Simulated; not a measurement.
`CC(F)[SiH2][SiH3]` + `CSS` → `CSS[SiH2][SiH3]` + `CCF`  (ligand exchange at the Si–C bond)

Gas-phase electronic energies from the program, PBE0-D4/def2-TZVP geometries. CBS: MP2 limit from def2 TZ/QZ plus the TZ coupled-cluster correction, frozen cores. DFT in def2-TZVPP. B3LYP here is the variant with VWN-RPA as its local correlation; programs differ in this. Each species was taken in one conformer, which may not be the lowest.

`CC(F)[SiH2][SiH3]`:

Z-matrix (Å, degrees):
```
C
C 1 1.509
H 1 1.093 2 110.6
H 1 1.093 2 110.1 3 119.5
H 1 1.092 2 111.1 3 -120.6
F 2 1.403 1 108.9 3 57.7
Si 2 1.909 1 114.5 3 178.5
H 2 1.097 1 109.9 3 -58.4
Si 7 2.339 2 110.4 1 -171.2
H 7 1.491 2 107.9 1 68.1
H 7 1.489 2 108.9 1 -49.2
H 9 1.486 7 110.7 2 66.4
H 9 1.488 7 110.1 2 -173.2
H 9 1.489 7 109.7 2 -53.9
```

`CSS`:

```xyz
7

C     0.532   -0.448   -0.676
S    -1.078    0.334   -0.467
S    -0.833    1.444    1.223
H     0.734   -1.153    0.130
H     1.321    0.301   -0.730
H     0.483   -0.990   -1.624
H    -1.160    0.514    2.143
```

`CSS[SiH2][SiH3]`:

Cartesian coordinates in Å:
```
C 0.986 2.251 1.202
S -0.624 1.475 0.984
S -0.307 -0.398 1.776
Si 0.357 -1.347 -0.037
Si -1.377 -1.458 -1.602
H 0.886 3.264 0.806
H 1.251 2.300 2.258
H 1.755 1.721 0.641
H 1.536 -0.610 -0.569
H 0.794 -2.716 0.358
H -1.911 -0.105 -1.899
H -2.467 -2.308 -1.053
H -0.880 -2.070 -2.865
```

`CCF`:

Z-matrix (Å, degrees):
```
C
C 1 1.504
H 1 1.092 2 110.8
H 1 1.093 2 109.9 3 119.7
H 1 1.091 2 110.8 3 -120.6
F 2 1.386 1 110.1 3 60.3
H 2 1.094 1 111.6 3 179.4
H 2 1.094 1 111.6 3 -58.8
```

| level | ΔE (kJ/mol) | difference from CCSD(T)/CBS |
| --- | --- | --- |
| PBE-D4 | -84.2 | 2.0 |
| r2SCAN-D4 | -84.1 | 2.1 |
| PBE0-D4 | -87.0 | -0.8 |
| B3LYP-D4 | -84.8 | 1.4 |
| ωB97X-V | -80.3 | 5.9 |
| ωB97M-V | -81.1 | 5.1 |
| B2PLYP | -82.9 | 3.3 |
| PBE | -80.1 | 6.1 |
| r2SCAN | -83.1 | 3.1 |
| PBE0 | -83.2 | 3.0 |
| B3LYP | -78.0 | 8.2 |
| HF/def2-TZVPP | -83.5 | 2.7 |
| MP2/def2-TZVPP | -90.9 | -4.7 |
| SCS-MP2/def2-TZVPP | -86.9 | -0.7 |
| CCSD/def2-TZVPP | -81.4 | 4.8 |
| CCSD(T)/def2-TZVPP | -83.0 | 3.2 |
| HF/def2-QZVPP | -83.3 | 2.9 |
| MP2/def2-QZVPP | -92.7 | -6.5 |
| SCS-MP2/def2-QZVPP | -88.7 | -2.5 |
| HF/CBS(def2) | -83.3 | 2.9 |
| MP2/CBS(def2) | -94.1 | -7.9 |
| CCSD/CBS(def2) | -84.6 | 1.6 |
| CCSD(T)/CBS | -86.2 | 0 |

Largest T1 diagnostic among the species: 0.013.

The D4 term adds −6.8 kJ/mol with B3LYP and −3.8 kJ/mol with PBE0; it sums over pairs of atoms, weighted by their polarisabilities, and B3LYP, whose exchange is more repulsive, gets the larger term. From PBE to PBE0 (25 % exact exchange), in def2-TZVPP and without D4, ΔE moves by −3.1 kJ/mol.

CCSD(T)/CBS has its own doubt, a few kJ/mol and more with outer-core shells, so smaller differences from it don't rank the levels.

Wall times of runs on species here (7 to 14 atoms): PBE-D4/def2-TZVPP single point (4 runs), 1.6 to 4.1 s each on 2 to 4 threads; B3LYP-D4/def2-TZVPP single point (4 runs), 2 to 9.5 s each on 2 to 4 threads; B97M-V/def2-TZVPP single point (2 runs), 5.5 to 7 s each on 2 threads; wB97M-V/def2-TZVPP single point (4 runs), 6.5 to 21 s each on 2 to 4 threads; PBE0-D4/def2-TZVP relaxation (4 runs), 9.5 to 42 s each on 2 to 4 threads; CCSD(T)/def2-TZVPP single point (4 runs), 9.5 s to 16 min each on 2 to 4 threads. They ran on Arm Neoverse V1 or Arm Neoverse V2 (where recorded). Some hosts were shared with other jobs. The program was a development build.
